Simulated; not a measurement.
A set of 12 reactions (substitution), with CCSD(T)/CBS values in kJ/mol:

```json
{"reaction": "`CN=C=[Se]` + `O[Si]([SiH3])(Cl)Cl` → `CO[Si]([SiH3])(Cl)Cl` + `N=C=[Se]`", "ΔE": "37.8"}
{"reaction": "`O=CN[SiH3]` + `OB(O)S` → `O=COB(O)S` + `N[SiH3]`", "ΔE": "26.3"}
{"reaction": "`C/C=N\\C[TeH]` + NH₃ → `NC[TeH]` + `CC=N`", "ΔE": "24.3"}
{"reaction": "`CCNN` + `[OH][SnH3]` → `CC[O][SnH3]` + `NN`", "ΔE": "26.2"}
{"reaction": "`C=C([SiH3])[SeH]` + `[NH2][AlH2]` → `C=C([SiH3])[NH][AlH2]` + H₂Se", "ΔE": "16.9"}
{"reaction": "`BC[NH][GeH3]` + `O[SiH3]` → `BCO[SiH3]` + `[NH2][GeH3]`", "ΔE": "8.5"}
{"reaction": "`CCC(C)OC(C)(C)C` + `C=CNCC` → `C=CN(CC)C(C)(C)C` + `CCC(C)O`", "ΔE": "-3.2"}
{"reaction": "`B[SiH2]CBr` + `[SiH3]S` → `B[SiH2]CS[SiH3]` + HBr", "ΔE": "-1.5"}
{"reaction": "`C[SiH2][SiH]([AlH2])Cl` + `COB(O)OC` → `COB(OC)OC` + `[AlH2][SiH]([SiH3])Cl`", "ΔE": "94.1"}
{"reaction": "`CC(C)[Si](Cl)(Cl)Cl` + `CCS` → `CCSC(C)C` + `Cl[SiH](Cl)Cl`", "ΔE": "49.1"}
{"reaction": "`CC(=O)C#N` + `CO[Si]O` → `CO[Si]OC` + `N#CC=O`", "ΔE": "108.3"}
{"reaction": "`CS[SiH2]S` + `BN[SiH2][SiH3]` → `BN(C)[SiH2][SiH3]` + `S[SiH2]S`", "ΔE": "23.0"}
```

Isolated molecules relaxed with PBE0-D4/def2-TZVP; ΔE leaves out vibrations. CCSD(T)/CBS adds triple-zeta CCSD(T) − MP2 to the extrapolated MP2 energy (def2 sets, frozen cores). This one scheme is used for every species. Functionals use def2-TZVPP. B3LYP here is the variant with VWN-RPA as its local correlation; programs differ in this. def2 core potentials past Kr. For Br, Ge, Se, Sn, Te outer-core shells are correlated without core-valence functions, which leaves a few kJ/mol of doubt a bond. Scalar relativity is left out up to krypton. Each species was taken in one conformer, which may not be the lowest.

(1) Give the mean, mean absolute and largest difference (level minus CCSD(T)/CBS, kJ/mol) for: PBE0-D4, B3LYP-D4, ωB97X-V, ωB97M-V, B2PLYP, r2SCAN, PBE0, B3LYP, HF/def2-TZVPP, MP2/def2-TZVPP, CCSD/def2-TZVPP, CCSD(T)/def2-TZVPP, MP2/def2-QZVPP, MP2/CBS(def2). (An estimate is asked.)

The largest T1 diagnostic in the set is 0.016, for `N=C=[Se]` (customary mark 0.02).

CCSD(T)/CBS is a level of theory with its own doubt, and the functionals carry their triple-zeta basis error, so these figures describe this set and don't rank the functionals.

Answers

(1) Computed: 
| level | mean | mean absolute | largest |
| --- | --- | --- | --- |
| PBE0-D4 | 0.4 | 3.1 | -10.6 |
| B3LYP-D4 | -2.1 | 4.2 | -10.4 |
| ωB97X-V | -2.0 | 3.8 | -8.6 |
| ωB97M-V | -0.5 | 2.4 | -7.6 |
| B2PLYP | -0.5 | 3.5 | 8.4 |
| r2SCAN | 1.0 | 2.8 | 8.4 |
| PBE0 | 1.0 | 3.9 | -8.8 |
| B3LYP | -1.1 | 6.4 | 16.6 |
| HF/def2-TZVPP | -3.0 | 12.4 | -30.2 |
| MP2/def2-TZVPP | 2.0 | 3.4 | -7.7 |
| CCSD/def2-TZVPP | -1.1 | 3.3 | -6.8 |
| CCSD(T)/def2-TZVPP | -1.1 | 1.9 | -3.5 |
| MP2/def2-QZVPP | 2.6 | 4.1 | -8.0 |
| MP2/CBS(def2) | 3.2 | 4.8 | -8.2 |

Wall-clock times of runs on species here (2 to 27 atoms): PBE0-D4/def2-TZVPP single point (48 runs), 0.46 to 21 s each on 2 to 4 threads, plus one NVIDIA H100 GPU for 6 of the runs; wB97X-V/def2-TZVPP single point (48 runs), 1.1 to 40 s each on 2 to 4 threads, plus one NVIDIA H100 GPU for 6 of the runs; MP2/def2-QZVPP single point (39 runs), 4.3 s to 1.7 min each on 2 to 4 threads, plus one NVIDIA H100 GPU for 7 of the runs; PBE0-D4/def2-TZVP vibrational analysis (38 runs), 3.5 s to 4.5 min each on 2 to 4 threads, plus one NVIDIA H100 GPU for 3 of the runs. They ran on various AMD EPYC, Arm Neoverse and Intel Xeon processors (where recorded). Some hosts and some GPUs were shared with other jobs. The program was a development build.
